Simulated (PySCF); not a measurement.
Computed structure and properties of Ce(CN)4

System: Ce(CN)4 (singlet); start: template (Td). Method: PySCF 2.14.0, RKS r2SCAN, Ce lcecp-2-SVP with ECP46, C def2-SVP, N def2-SVP; non-relativistic Hamiltonian with scalar-relativistic core potentials where named; density fitting; no spin-orbit coupling.

Input of the relaxation:

```python
mol = gto.M(atom='''
Ce     0.00000     0.00000     0.00000
C      1.38630     1.38630     1.38630
N      2.06180     2.06180     2.06180
C     -1.38630    -1.38630     1.38630
N     -2.06180    -2.06180     2.06180
C      1.38630    -1.38630    -1.38630
N      2.06180    -2.06180    -2.06180
C     -1.38630     1.38630    -1.38630
N     -2.06180     2.06180    -2.06180''',
    basis={'Ce': 'lcecp-2-SVP', 'C': 'def2-SVP', 'N': 'def2-SVP'},
    ecp={'Ce': 'lcecp-2-SVP'},
    charge=0, spin=0)
mf = dft.RKS(mol, xc='R2SCAN')
mf.grids.atom_grid = (50, 194)  # f atoms: unpruned, at least (60, 302)
mf = mf.density_fit()  # fitting sets: Ce AutoAux, C def2-universal-JKFIT, N def2-universal-JKFIT
mf.conv_tol = 1e-08; mf.max_cycle = 55
mf.kernel(dm0)  # dm0: converged density of the start geometry
# quasi-Newton relaxation in Cartesian coordinates to a largest gradient under 0.00045 Eh/bohr, steps kept in the point group
```

Run from Python with OMP_NUM_THREADS=4; the lines above give its settings. Where DIIS fails, smearing, a level shift and second-order steps follow.
It took 90 s on 4 threads of AMD EPYC (Zen 3) (shared host), from the converged density of the start.

Course of the relaxation:

| step | energy above end (eV) | largest force component within the symmetry (eV/Å) |
| --- | --- | --- |
| 0 | 0.0822 | 0.568 |
| 1 | 0.0253 | 0.305 |
| 2 | 0.0022 | 0.137 |
| 3 | 0.0000 | 0.004 |

Relaxed geometry (Td):

```xyz
9

Ce    0.0000    0.0000    0.0000
C     1.3542    1.3542    1.3542
N     2.0312    2.0312    2.0312
C    -1.3542   -1.3542    1.3542
N    -2.0312   -2.0312    2.0312
C     1.3542   -1.3542   -1.3542
N     2.0312   -2.0312   -2.0312
C    -1.3542    1.3542   -1.3542
N    -2.0312    2.0312   -2.0312
```

```tsv
contact	Å
Ce1–C2 (CN)	2.346
Ce1–C4 (CN)	2.346
Ce1–C6 (CN)	2.346
Ce1–C8 (CN)	2.346
```

On the finer grid (75, 302):

```
HOMO                                                          : not given (4f levels lie in the core)
LUMO                                                          : not given (4f levels lie in the core)
Dipole about the centre of mass                               : 0.00 D
Set of Mulliken populations of Ce1 outside the core potential : s 2.17, p 6.12, d 1.83, f 0.08
D3(BJ) dispersion energy (not in the energies)                : -0.079 eV
```

| atom | Mulliken (e) | Löwdin (e) | spin (e) |
| --- | --- | --- | --- |
| Ce1 | 1.80 | 1.16 | 0.00 |
| C2 | -0.37 | -0.31 | 0.00 |
| N3 | -0.08 | 0.02 | 0.00 |
| C4 | -0.37 | -0.31 | 0.00 |
| N5 | -0.08 | 0.02 | 0.00 |
| C6 | -0.37 | -0.31 | 0.00 |
| N7 | -0.08 | 0.02 | 0.00 |
| C8 | -0.37 | -0.31 | 0.00 |
| N9 | -0.08 | 0.02 | 0.00 |

The large-core potential holds the 4f shell empty.

No frequency check is given for this geometry.

Taking off one CN (charge -1, singlet; the rest: singlet) in vacuum, both parts rigid, costs 9.55 eV; the small basis without counterpoise inflates it. Most of it is the attraction of opposite charges; other ways to part are cheaper, and one spin state was tried for the rest.

Rigid scan of CN along the line from its metal:

distance to C2 (Å), energy (eV) and a bar:
```
     2.05      0.808 #######
     2.15      0.317 ###
     2.25      0.070 #
     2.35      0.000 
     2.45      0.055 
     2.55      0.197 ##
     2.75      0.631 ######
     3.05      1.418 #############
     3.45      2.400 ######################
     3.95      3.335 ##############################
```

One start shape was tried, so this needn't be the lowest isomer.
